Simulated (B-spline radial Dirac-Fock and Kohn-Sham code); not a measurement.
# How the binding energies of Mt⁸⁶⁺ add up

System: meitnerium as Mt⁸⁶⁺, configuration [Ar] 3d5 (predicted ground configuration); nuclear rms radius 6.0196 fm (A = 277).

Model: Dirac-Fock ΔSCF + Breit + QED. Program: a radial B-spline solver. Electron correlation is not included. Energies are counted from the vacuum level.

All terms are in eV, carry their sign (relaxation lowers the binding energy) and add up to the binding energy; ⟨r⟩ is the mean radius of the orbital in the initial state.

```csv
subshell,−ε (Koopmans),relaxation,Gaunt,retardation,QED,binding energy,⟨r⟩ (bohr)
K (1s),186448.5,-60.27,-977.45,93.53,-478.22,185026.1,0.010
L1 (2s),43491.1,-17.22,-133.03,11.10,-90.65,43261.3,0.042
L2 (2p1/2),42500.3,-22.92,-215.89,14.31,-17.46,42258.3,0.033
L3 (2p3/2),33100.7,-15.03,-118.43,30.85,-14.13,32984.0,0.046
M1 (3s),16432.9,-2.55,-33.33,3.45,-22.37,16378.1,0.108
M2 (3p1/2),16004.3,-3.38,-51.67,3.39,-5.24,15947.4,0.100
M3 (3p3/2),13544.5,-2.04,-28.98,8.30,-4.88,13516.9,0.120
"M4,5 (3d)",12735.0,-2.74,-17.88,3.08,0.10,12717.6,0.108
```

For the deepest level, K (1s), the Breit terms make up -0.478 % of the binding energy, QED -0.258 % and orbital relaxation -0.033 %.

Spin-orbit splittings: 2p 9274.3 eV, 3p 2430.5 eV.

Going to the tabulated ground configuration of the next ion removes an electron from M4,5 (3d), computed at 12717.6 eV. NIST lists 12530 ± 240 eV as the ionisation energy of this species (theoretical), -187.55 eV from the computed value, within the stated uncertainty.
